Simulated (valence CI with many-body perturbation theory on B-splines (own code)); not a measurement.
## Es⁶⁸⁺: electric-dipole lines

Level of theory: configuration interaction combined with many-body perturbation theory (CI+MBPT): three valence electrons over a frozen Dirac-Fock core [Ar] 3d10, radial functions for each j: 11 s, 11 p, 9 d, 7 f, 5 g, 2 h, 1 i, with the one-electron correlation potential Σ1, the two-electron term Σ2, the three-electron term Σ3, Breit, model QED; selected CI, second order for the rest (own B-spline code, finite nucleus).

No measured spectrum was set against this ion. As an estimate, large intervals hold to a few tenths of a per cent, small ones and those within an open d or f shell to about a per cent.

Lines 201 to 250 of 282 in falling wavelength, among levels below 122.59 Ry, chosen from the strongest by gf and those to the six lowest levels. Wavelengths and rates use the calculated energies. Electric multipoles are in the length gauge, E1 and E2 with the static RPA response of the core. Weak lines are less certain than strong ones. Lines between different terms over intervals too small for the method are left out, as are lines whose strength nearly cancels. The highest levels of a list are the least certain.

Levels are named by their leading jj configuration (3d3/2^4 stands for four electrons in 3d with j = 3/2), which in mixed levels can hold well under half, so a name can repeat and another be missing. Letters in brackets count levels of one name in rising energy.

| λ vac (Å) | Upper | Lower | A (s⁻¹) | log gf | Branch % |
| --- | --- | --- | --- | --- | --- |
| 17.11 | (4p1/2 4p3/2 4d3/2) J=3/2 [b] | (4p1/2^2 4p3/2) J=3/2 | 1.25e+13 | 0.34 | 76.4 |
| 17.07 | (4p1/2 4p3/2 4d3/2) J=5/2 [b] | (4p1/2^2 4p3/2) J=3/2 | 7.92e+12 | 0.32 | 51.4 |
| 17.06 | (4s 4d3/2^2) J=3/2 | (4s 4p1/2 4d3/2) J=5/2 | 7.11e+11 | -0.91 | 3.9 |
| 17.06 | (4s 4p1/2 4d3/2) J=1/2 | (4s 4p1/2^2) J=1/2 | 1.14e+13 | 0.00 | 99.1 |
| 17.05 | (4s 4d3/2^2) J=1/2 | (4s 4p1/2 4d3/2) J=1/2 | 7.40e+12 | -0.19 | 38.0 |
| 17.04 | (4p1/2 4p3/2 4d3/2) J=1/2 [b] | (4p1/2^2 4p3/2) J=3/2 | 9.82e+12 | -0.07 | 68.1 |
| 17.00 | (4s 4p3/2 4d3/2) J=3/2 [a] | (4s 4p1/2 4p3/2) J=3/2 [a] | 7.39e+12 | 0.11 | 79.5 |
| 17.00 | (4s^2 4d3/2) J=3/2 | (4s^2 4p1/2) J=1/2 | 1.23e+13 | 0.33 | 99.8 |
| 17.00 | (4s 4p3/2 4d3/2) J=1/2 [a] | (4s 4p1/2 4p3/2) J=3/2 [a] | 7.89e+12 | -0.17 | 95.0 |
| 16.99 | (4s 4p3/2 4d3/2) J=1/2 [b] | (4s 4p1/2 4p3/2) J=1/2 | 9.24e+12 | -0.10 | 46.6 |
| 16.98 | (4s 4p3/2 4d3/2) J=5/2 [a] | (4s 4p1/2 4p3/2) J=3/2 [a] | 3.93e+12 | 0.01 | 36.4 |
| 16.97 | (4s 4p3/2 4d3/2) J=5/2 [b] | (4s 4p1/2 4p3/2) J=3/2 [b] | 6.77e+12 | 0.24 | 34.3 |
| 16.97 | (4s 4p1/2 4d3/2) J=3/2 [b] | (4s 4p1/2^2) J=1/2 | 1.37e+13 | 0.37 | 99.3 |
| 16.93 | (4s 4p3/2 4d3/2) J=1/2 [b] | (4s 4p1/2 4p3/2) J=3/2 [b] | 6.41e+11 | -1.26 | 3.2 |
| 16.83 | (4s 4d3/2^2) J=5/2 | (4s 4p1/2 4d3/2) J=5/2 | 8.37e+12 | 0.33 | 42.1 |
| 16.76 | (4s 4d3/2^2) J=3/2 | (4s 4p1/2 4d3/2) J=3/2 [a] | 8.68e+12 | 0.17 | 48.0 |
| 16.74 | (4s 4p3/2 4d3/2) J=3/2 [b] | (4s 4p1/2 4p3/2) J=5/2 | 2.83e+10 | -2.32 | 0.2 |
| 16.59 | (4p1/2 4p3/2 4d5/2) J=5/2 [a] | (4s 4p1/2 4d3/2) J=5/2 | 4.69e+11 | -0.94 | 7.2 |
| 16.58 | (4s 4p3/2 4d3/2) J=5/2 [b] | (4s 4p1/2 4p3/2) J=5/2 | 3.29e+11 | -1.09 | 1.7 |
| 16.44 | (4s 4p1/2 4f5/2) J=5/2 [a] | (4s^2 4p3/2) J=3/2 | 5.44e+08 | -3.88 | 0.1 |
| 16.44 | (4s 4p3/2 4d3/2) J=3/2 [b] | (4s 4p1/2 4p3/2) J=3/2 [a] | 9.76e+10 | -1.80 | 0.6 |
| 16.28 | (4s 4p3/2 4d3/2) J=5/2 [b] | (4s 4p1/2 4p3/2) J=3/2 [a] | 3.15e+09 | -3.12 | 0.0 |
| 16.25 | (4s 4p3/2 4d3/2) J=1/2 [b] | (4s 4p1/2 4p3/2) J=3/2 [a] | 2.37e+08 | -4.73 | 0.0 |
| 16.15 | (4p1/2^2 4f5/2) J=5/2 | (4s 4p1/2 4p3/2) J=3/2 [b] | 7.03e+09 | -2.78 | 0.6 |
| 16.06 | (4s 4p1/2 4f5/2) J=5/2 [b] | (4s^2 4p3/2) J=3/2 | 4.31e+09 | -3.00 | 0.5 |
| 16.05 | (4s 4p1/2 4f5/2) J=3/2 | (4s^2 4p3/2) J=3/2 | 2.33e+10 | -2.44 | 2.2 |
| 15.79 | (4p1/2^2 4f5/2) J=5/2 | (4s 4p1/2 4p3/2) J=5/2 | 8.27e+09 | -2.73 | 0.7 |
| 15.64 | (4s 4p3/2 4d5/2) J=5/2 [a] | (4s 4p1/2 4p3/2) J=3/2 [b] | 4.14e+10 | -2.04 | 1.7 |
| 15.53 | (4p1/2^2 4f5/2) J=5/2 | (4s 4p1/2 4p3/2) J=3/2 [a] | 3.88e+08 | -4.07 | 0.0 |
| 15.45 | (4s 4p3/2 4d5/2) J=3/2 [a] | (4s 4p1/2 4p3/2) J=3/2 [b] | 1.25e+11 | -1.75 | 5.5 |
| 15.43 | (4s 4p1/2 4f7/2) J=5/2 | (4s^2 4p3/2) J=3/2 | 3.82e+08 | -4.09 | 0.1 |
| 15.31 | (4s 4p3/2 4d5/2) J=5/2 [a] | (4s 4p1/2 4p3/2) J=5/2 | 9.00e+10 | -1.72 | 3.7 |
| 15.17 | (4p1/2^2 4f7/2) J=7/2 | (4s 4p1/2 4p3/2) J=5/2 | 1.50e+10 | -2.38 | 1.9 |
| 15.16 | (4s 4p3/2 4d5/2) J=7/2 [a] | (4s 4p1/2 4p3/2) J=5/2 | 2.47e+11 | -1.17 | 12.0 |
| 15.14 | (4s 4p3/2 4d5/2) J=1/2 | (4s 4p1/2 4p3/2) J=3/2 [b] | 1.72e+11 | -1.93 | 9.1 |
| 15.13 | (4s 4p3/2 4d5/2) J=3/2 [a] | (4s 4p1/2 4p3/2) J=5/2 | 2.12e+09 | -3.54 | 0.1 |
| 15.09 | (4s 4p1/2 4d5/2) J=3/2 | (4s 4p1/2^2) J=1/2 | 4.51e+11 | -1.21 | 25.3 |
| 15.06 | (4s 4p3/2 4d5/2) J=5/2 [a] | (4s 4p1/2 4p3/2) J=3/2 [a] | 6.58e+08 | -3.87 | 0.0 |
| 15.03 | (4s 4p3/2 4d5/2) J=3/2 [b] | (4s 4p1/2 4p3/2) J=3/2 [b] | 1.95e+08 | -4.58 | 0.0 |
| 14.94 | (4s 4p3/2 4d5/2) J=5/2 [b] | (4s 4p1/2 4p3/2) J=3/2 [b] | 6.68e+10 | -1.87 | 0.7 |
| 14.94 | (4s 4p3/2 4d5/2) J=7/2 [b] | (4s 4p1/2 4p3/2) J=5/2 | 2.65e+10 | -2.15 | 0.3 |
| 14.88 | (4s 4p3/2 4d5/2) J=3/2 [a] | (4s 4p1/2 4p3/2) J=3/2 [a] | 5.70e+10 | -2.12 | 2.5 |
| 14.72 | (4s 4p3/2 4d5/2) J=3/2 [b] | (4s 4p1/2 4p3/2) J=5/2 | 4.79e+10 | -2.21 | 0.5 |
| 14.64 | (4s 4p3/2 4d5/2) J=5/2 [b] | (4s 4p1/2 4p3/2) J=5/2 | 5.22e+10 | -2.00 | 0.5 |
| 14.59 | (4s 4p3/2 4d5/2) J=1/2 | (4s 4p1/2 4p3/2) J=3/2 [a] | 4.37e+09 | -3.55 | 0.2 |
| 14.49 | (4s 4p3/2 4d5/2) J=3/2 [b] | (4s 4p1/2 4p3/2) J=3/2 [a] | 9.08e+09 | -2.94 | 0.1 |
| 14.41 | (4s 4p3/2 4d5/2) J=5/2 [b] | (4s 4p1/2 4p3/2) J=3/2 [a] | 4.02e+10 | -2.12 | 0.4 |
| 11.89 | (4p1/2 4p3/2 4d3/2) J=5/2 [a] | (4s^2 4p3/2) J=3/2 | 1.58e+08 | -4.70 | 0.0 |
| 11.85 | (4p1/2 4p3/2 4d3/2) J=3/2 [a] | (4s^2 4p3/2) J=3/2 | 1.64e+08 | -4.86 | 0.0 |
| 11.84 | (4p1/2 4p3/2 4d3/2) J=1/2 [a] | (4s^2 4p3/2) J=3/2 | 1.48e+07 | -6.21 | 0.0 |

The calculation behind this took 2.1 min (wall time) on one thread of Arm Neoverse V1. The host was shared with other jobs.
